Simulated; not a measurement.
Calculated with an electronic-structure code (gas phase, PBE0-D4/def2-TZVP geometries, no zero-point term in ΔE). CCSD(T)/CBS adds triple-zeta CCSD(T) − MP2 to the extrapolated MP2 energy (def2 sets, frozen cores). This one scheme is used for every species. Functionals use def2-TZVPP. B3LYP here is the variant with VWN-RPA as its local correlation; programs differ in this. HSE06 is defined as in plane-wave codes. One conformer a species, not always the lowest.

Consider the hydrogenolysis of the Al–S bond: `N=[CH][Al]([F])[SH]` + H₂ → `N=[CH][AlH][F]` + H₂S.

`N=[CH][Al]([F])[SH]`:

```xyz
8

N    -1.343   -0.551   -0.287
C    -0.253   -0.964    0.229
Al    1.137    0.428    0.255
F     2.632    0.126    0.875
S     0.637    2.363   -0.556
H    -2.072   -1.270   -0.304
H    -0.150   -1.993    0.605
H    -0.589    1.860   -0.817
```

H₂:

```xyz
2

H    -0.365    0.074    0.008
H     0.365   -0.074   -0.008
```

`N=[CH][AlH][F]`:

```xyz
7

N    -0.734   -1.444   -0.603
C     0.270   -0.905   -0.032
Al    0.353    1.028    0.349
F    -1.010    1.811   -0.159
H    -1.455   -0.751   -0.822
H     1.078   -1.603    0.228
H     1.497    1.864    1.039
```

H₂S:

```xyz
3

S     0.154    0.530    0.281
H    -1.008   -0.006   -0.121
H     0.855   -0.524   -0.161
```

```json
{"level": "PBE-D4", "ΔE (kJ/mol)": "107.9", "difference from CCSD(T)/CBS": "1.5"}
{"level": "r2SCAN-D4", "ΔE (kJ/mol)": "112.0", "difference from CCSD(T)/CBS": "5.6"}
{"level": "PBE0-D4", "ΔE (kJ/mol)": "106.7", "difference from CCSD(T)/CBS": "0.3"}
{"level": "B3LYP-D4", "ΔE (kJ/mol)": "102.8", "difference from CCSD(T)/CBS": "-3.6"}
{"level": "r2SCAN0-D4", "ΔE (kJ/mol)": "110.0", "difference from CCSD(T)/CBS": "3.6"}
{"level": "HSE06-D4", "ΔE (kJ/mol)": "106.7", "difference from CCSD(T)/CBS": "0.3"}
{"level": "ωB97M-V", "ΔE (kJ/mol)": "103.3", "difference from CCSD(T)/CBS": "-3.1"}
{"level": "PBE", "ΔE (kJ/mol)": "102.4", "difference from CCSD(T)/CBS": "-4.0"}
{"level": "revPBE", "ΔE (kJ/mol)": "99.2", "difference from CCSD(T)/CBS": "-7.2"}
{"level": "BLYP", "ΔE (kJ/mol)": "93.0", "difference from CCSD(T)/CBS": "-13.4"}
{"level": "B3LYP", "ΔE (kJ/mol)": "94.0", "difference from CCSD(T)/CBS": "-12.4"}
{"level": "r2SCANh", "ΔE (kJ/mol)": "109.7", "difference from CCSD(T)/CBS": "3.3"}
{"level": "r2SCAN0", "ΔE (kJ/mol)": "108.2", "difference from CCSD(T)/CBS": "1.8"}
{"level": "LC-ωPBE", "ΔE (kJ/mol)": "99.4", "difference from CCSD(T)/CBS": "-7.0"}
{"level": "MP2/def2-SVP", "ΔE (kJ/mol)": "108.0", "difference from CCSD(T)/CBS": "1.6"}
{"level": "SCS-MP2/def2-TZVPP", "ΔE (kJ/mol)": "103.3", "difference from CCSD(T)/CBS": "-3.1"}
{"level": "CCSD(T)/CBS", "ΔE (kJ/mol)": "106.4", "difference from CCSD(T)/CBS": "0"}
```

Largest T1 diagnostic among the species: 0.013.

In def2-TZVPP, CCSD(T) changes the Hartree–Fock value by +19.1 kJ/mol (the triples alone add +4.9 kJ/mol) and MP2 changes it by +28.7 kJ/mol. At CCSD(T), def2-SVP lies −7.5 kJ/mol from the extrapolated value and def2-TZVPP −3.5 kJ/mol. The D4 term adds +8.8 kJ/mol with B3LYP and +4.9 kJ/mol with PBE0; it sums over pairs of atoms, weighted by their polarisabilities, and B3LYP, whose exchange is more repulsive, gets the larger term.

CCSD(T)/CBS has its own doubt, a few kJ/mol and more with outer-core shells, so smaller differences from it don't rank the levels.

Wall-clock times of runs on species here (2 to 8 atoms): PBE-D4/def2-TZVPP single point (4 runs), 0.1 to 4.1 s each; CCSD(T)/def2-SVP single point (4 runs), 0.1 to 6.5 s each; B3LYP-D4/def2-TZVPP single point (4 runs), 0.1 to 7 s each; B97M-V/def2-TZVPP single point (4 runs), 0.15 to 14 s each; PBE0-D4/def2-TZVP relaxation (4 runs), 0.15 to 48 s each; PBE0-D4/def2-TZVP vibrational analysis (4 runs), 0.15 s to 3.1 min each. They ran on 2 threads of Arm Neoverse V1 or Intel Xeon at 2.5 GHz (where recorded). Some hosts were shared, so the times are rough. The program was a development build.
